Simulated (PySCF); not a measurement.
## How methods differ on the ionisation energy of Mt⁶⁴⁺

Mt⁶⁴⁺ [Kr] 4d9 (2D) → Mt⁶⁵⁺ [Kr] 4d8 (3F), as a difference of total energies. Calculation: PySCF 2.14, in an even-tempered Gaussian basis (18 s from 10 bohr⁻², ratio 2.5; 14 p from 14 bohr⁻², ratio 2.5; 8 d from 14 bohr⁻², ratio 2.5; 4 f from 64 bohr⁻², ratio 2.7; 3 g from 96 bohr⁻², ratio 2.7); scalar relativity by spin-free X2C-1e. The calculations carry no spin-orbit coupling.

```tsv
method	ionisation energy (eV)
UHF	4605.6
M06-L	4608.2
BP86	4607.3
```

Spin-orbit coupling is strong in these open shells (close to jj coupling). The scalar numbers leave it out and a first-order estimate fails, so it can dominate the gap to the real levels.

Breit and QED terms and the two-electron picture change are absent.

For comparison: 4551 ± 24 eV (theoretical estimate listed by NIST; NIST Atomic Spectra Database, ionization energies).
